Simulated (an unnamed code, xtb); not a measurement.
One start, two levels: C2H7Si (intended: SMILES [CH2][SiH2]C), all coordinates scaled by 0.88.

```xyz
10

C     -0.4749     1.1455    -0.8531
Si     0.4414    -0.1382    -0.4681
C     -0.0301    -0.7150     1.0316
H     -0.1697     1.8377    -1.4197
H     -1.3569     1.2622    -0.5324
H      0.2915    -1.0909    -1.3359
H      1.6902     0.1990    -0.4516
H      0.3871    -0.2236     1.7389
H      0.1991    -1.6376     1.1407
H     -0.9777    -0.6390     1.1497
```
Charge 0, spin multiplicity 2.

With GFN2-xTB in xtb the first stationary point (minimum) lies 4.95 eV below the start; the intended bonds are there; point group C1 (close to Cs).

Q: What does B3LYP (VWN5)/def2-TZVP, unrestricted (unnamed code) give from the same start?

A: The same connectivity: the first stationary point (minimum) lies 4.36 eV below the start; the intended bonds are there; point group C1.
Distances (Å): C1–Si2 1.847, C1–H4 1.085, C1–H5 1.086, Si2–C3 1.879, Si2–H6 1.491, Si2–H7 1.487, C3–H8 1.092, C3–H9 1.092, C3–H10 1.093; angles (°): Si2–C1–H4 122.8, Si2–C1–H5 122.9, H4–C1–H5 114.3, C1–Si2–C3 111.7, C1–Si2–H6 109.9, C1–Si2–H7 109.1, C3–Si2–H6 108.8, C3–Si2–H7 110.5, H6–Si2–H7 106.8, Si2–C3–H8 111.2, Si2–C3–H9 110.7, Si2–C3–H10 110.9, H8–C3–H9 108.0, H8–C3–H10 108.0 (the first ones only). GFN2-xTB: This xTB method has no spin polarisation; the multiplicity only sets the occupations.
B3LYP (VWN5): <S²> = 0.75. Bonds are judged by distance (1.2 times the sum of covalent radii, 1.32 for bridging hydrogen, 1.5 where pieces are held stiffly; atoms across a flat four-ring of two O, N, S or halogen bridges, and doubly bridged s-block atoms, are not joined).
